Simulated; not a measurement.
Saddle point of CH$_{2}$ClFI (charge -1), closed shell ([CH₂FI ([F][CH2][I]) + Cl]⁻ → [CH₂ClF ([F][CH2][Cl]) + I]⁻; bonds formed: C2–Cl4; bonds broken: I1–C2), PBE0-D4/def2-TZVPD structure:

```tsv
atom	x (Å)	y (Å)	z (Å)
I1	-0.6148	-2.4663	0.5814
C2	-0.0217	-0.0164	-0.0784
F3	-0.2988	-0.0280	-1.3583
Cl4	0.7148	2.3349	0.0708
H5	1.0010	-0.1790	0.2018
H6	-0.7805	0.3549	0.5827
```

Energies are electronic, without zero-point energy. Barriers and step energies count from the start structure reached by relaxing down the imaginary mode; all methods use the PBE0-D4 structures, on which another method's saddle can fall below an end. Computed with an electronic-structure code (basis: def2-TZVPPD, with def2-QZVPPD for the basis limit); correlated methods freeze the cores. Filled d shells of the heavier atoms are correlated. Core potentials replace the inner electrons of the atoms past krypton. The def2 sets are not built for correlating such inner shells, so the correlated values are less sure here. B3LYP uses VWN-RPA correlation. Extrapolation: Hartree–Fock as exp(−7.88 √X), correlation as X^−2.97.

| method | barrier (kcal/mol) | step energy (kcal/mol) |
| --- | --- | --- |
| SPW92 | ? | -12.68 |
| PBE-D4 | 2.04 | -11.48 |
| BLYP-D4 | 1.55 | -9.70 |
| r2SCAN-D4 | 2.07 | -13.06 |
| B97M-V | 5.57 | -11.62 |
| PBE0-D4 | 4.68 | -14.49 |
| B3LYP-D4 | 3.81 | -12.43 |
| r2SCAN0-D4 | 4.38 | -15.32 |
| BHLYP-D4 | ? | -15.35 |
| CAM-B3LYP-D4 | 6.99 | -14.36 |
| wB97X-V | ? | -15.36 |
| wB97M-V | 7.49 | -14.90 |
| B2PLYP | 5.69 | -13.54 |
| PBE-QIDH | 7.31 | -15.75 |
| RPA on PBE | 6.68 | -12.83 |
| HF | 8.48 | -20.03 |
| MP2 | 9.47 | -13.72 |
| CCSD | 10.11 | -14.66 |
| CCSD(T) | 8.69 | -13.58 |

Q: Fill in the withheld barriers. (An estimate is asked for; the value comes from the calculation.)

A: By the calculation: wB97X-V 8.77; SPW92 0.99; BHLYP-D4 6.53 kcal/mol. Each is the energy of the saddle less that of the start structure, by the same method.

For comparison, the barrier by CCSD(T) at an estimated basis limit (MP2 extrapolated from triple and quadruple zeta, plus CCSD(T) − MP2 in triple zeta) is 8.50 kcal/mol.

The T1 diagnostic stays at or below 0.015. The start structure is not quite a true minimum (one mode of 58i cm⁻¹).

Labels in which every atom is bracketed show which atoms are joined, not bond orders.

For scale, one of the runs: CCSD(T)/def2-TZVPPD, 221 basis functions (an equivalent command: `dft run in.yaml --threads 4`). The run took 62 s on 4 CPU threads (shared host), with 2.6 GiB of host memory at its peak.
